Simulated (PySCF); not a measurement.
Si(Cl)2(H)(SeH) (Cl2H2SeSi), SMILES [SeH][SiH](Cl)Cl. Atoms are numbered in the order given.

```xyz
6

Si    -0.4527     0.2480     0.5732
Cl    -2.0349    -0.8201    -0.2130
Cl    -0.5369     2.2123    -0.0692
Se     1.4212    -0.8112    -0.1695
H     -0.5677     0.2698     2.0474
H      2.3053     0.1725     0.4903
```

Geometry optimised at B3LYP-D3(BJ)/def2-SVP. This is a generated structure with no PubChem entry under its InChIKey; it may be hypothetical. The values are those of a single conformer.

Calculation: PBE/def2-TZVP run with PySCF.

ESP charges are fitted to the potential on shells at 1.4 to 2.0 van der Waals radii. Atomic charges (e):

```tsv
atom	meta-Löwdin	IAO	ESP fit	Löwdin	Mulliken
Si1	0.69	0.79	-0.12	-0.63	0.42
Cl2	-0.26	-0.28	0.02	0.25	-0.19
Cl3	-0.26	-0.29	-0.04	0.24	-0.19
Se4	-0.19	-0.19	-0.10	0.12	-0.19
H5	-0.08	-0.11	0.09	-0.03	0.01
H6	0.09	0.08	0.16	0.06	0.13
```

Task: Give the Mayer and Wiberg (Löwdin basis) orders of the bonds. (The exact figures need the calculation; the answer reports its results.)

Result: 
```json
[
 {"bond": "Si1–Cl2", "Mayer": "1.19", "Wiberg": "1.87"},
 {"bond": "Si1–Cl3", "Mayer": "1.20", "Wiberg": "1.87"},
 {"bond": "Si1–Se4", "Mayer": "1.19", "Wiberg": "1.65"},
 {"bond": "Si1–H5", "Mayer": "0.90", "Wiberg": "0.93"},
 {"bond": "Se4–H6", "Mayer": "0.94", "Wiberg": "1.00"}
]
```
